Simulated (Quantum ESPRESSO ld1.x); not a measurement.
Results of a calculation; reference values are marked as such.
Rn2+, 84 electrons, occupied as [Xe] 4f14 5d9 6s2 6p4 6d1 (not the ground configuration). Level of theory: Dirac Kohn-Sham, revPBE, spin-unpolarised, spherical densities, point nucleus; open shells fill j = l - 1/2 first (ld1.x of Quantum ESPRESSO 7.5).

Normalised radial functions P(r) = r R(r) (large component), r in bohr:

r,6p1/2,7s1/2
0.002082,0.0135,0.0328
0.002424,0.0159,0.0356
0.002845,0.0189,0.0384
0.003338,0.0225,0.0411
0.003917,0.0269,0.0435
0.004597,0.0321,0.0453
0.005395,0.0385,0.0464
0.00628,0.0456,0.0464
0.00737,0.0543,0.0451
0.008649,0.0645,0.0419
0.01015,0.0762,0.0366
0.01191,0.0891,0.0288
0.01398,0.1029,0.0182
0.01627,0.1161,0.0057
0.01909,0.1291,-0.0099
0.02241,0.1394,-0.0269
0.0263,0.1446,-0.0440
0.03086,0.1420,-0.0588
0.03592,0.1292,-0.0683
0.04216,0.1023,-0.0704
0.04947,0.0599,-0.0616
0.05806,0.0030,-0.0402
0.06813,-0.0636,-0.0072
0.07995,-0.1301,0.0327
0.09308,-0.1800,0.0694
0.1092,-0.2019,0.0955
0.1282,-0.1775,0.0973
0.1504,-0.1006,0.0677
0.1765,0.0192,0.0094
0.2071,0.1528,-0.0622
0.2411,0.2528,-0.1190
0.283,0.2860,-0.1402
0.3321,0.2177,-0.1048
0.3897,0.0544,-0.0174
0.4573,-0.1582,0.0928
0.5324,-0.3392,0.1777
0.6248,-0.4353,0.2050
0.7332,-0.3866,0.1474
0.8604,-0.1903,0.0162
1.01,0.1056,-0.1449
1.185,0.4215,-0.2761
1.379,0.6665,-0.3249
1.619,0.8130,-0.2700
1.9,0.8274,-0.1121
2.229,0.7276,0.1106
2.616,0.5584,0.3386
3.07,0.3738,0.5116
3.574,0.2236,0.5888
4.194,0.1121,0.5706
4.922,0.0474,0.4720
5.776,0.0164,0.3336
6.778,0.0045,0.1981
7.954,0.0010,0.0964
9.26,0.0002,0.0395
10.87,0.0000,0.0121
12.75,0.0000,0.0028

6p1/2: eigenvalue -31.563 eV, 4 radial nodes at r = 0.0585, 0.172, 0.407, 0.957 bohr, <r> = 2.00 bohr, 90 % of the charge inside 2.87 bohr. 7s1/2 (empty): eigenvalue -12.687 eV, 6 radial nodes at r = 0.0173, 0.0702, 0.180, 0.400, 0.875, 2.07 bohr, <r> = 4.09 bohr, 90 % of the charge inside 5.79 bohr.

Run time: the calculation behind this took 1.3 s of wall time on one thread (processor not recorded).
